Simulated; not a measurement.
Basis sets compared for Ce(CH2SiH3)3 (C₃H₁₅CeSi₃). The state is a doublet with charge 0. Geometry r2SCAN-D4/def2-SVP. The program on 4 threads of Intel Xeon on a shared host; times are rough, and most runs start from earlier orbitals.

```xyz
22

Ce    0.0327   -0.2988    0.0064
C     0.1173    0.6721   -2.2659
Si    0.6230   -0.9100   -3.0419
H    -0.8205    1.0865   -2.6749
H     0.9034    1.4499   -2.2837
H     0.7993   -1.8653   -1.8263
H    -0.4283   -1.5940   -3.8549
H     1.9494   -1.0119   -3.7242
C    -2.2005   -0.4919    1.0252
Si   -3.0791    1.1204    1.2975
H    -2.8107   -1.1436    0.3652
H    -2.0833   -1.0218    1.9937
H    -2.2557    2.0085    2.1886
H    -3.2244    1.8529   -0.0076
H    -4.4521    1.0653    1.9062
C     1.7534    0.8182    1.3868
Si    2.7315   -0.7163    1.6137
H     2.2623    1.5855    0.7743
H     1.4122    1.2694    2.3349
H     2.6852   -1.3218    2.9792
H     1.9672   -1.7582    0.7470
H     4.1176   -0.7952    1.0606
```

In the def2 sets Ce takes a core potential; there is no spin–orbit coupling. With an open 4f shell the SCF may have ended on a state above the lowest.

```tsv
level	functions	energy (Eh)	HOMO (eV)	LUMO (eV)	wall time
PBE-D4/def2-SVP	249	-1465.8320	-3.47	-2.93	70 s
PBE0-D4/def2-SVP	249	-1465.9425	-6.22	-1.29	2.2 min
```

Q: Estimate the rows for PBE-D4/def2-TZVP (with forces), PBE0-D4/def2-TZVP.

A: 
```tsv
level	functions	energy (Eh)	HOMO (eV)	LUMO (eV)	wall time
PBE-D4/def2-TZVP (with forces)	387	-1466.2806	-3.60	-3.06	4.7 min
PBE0-D4/def2-TZVP	387	-1466.3833	-6.30	-1.37	5.8 min
```
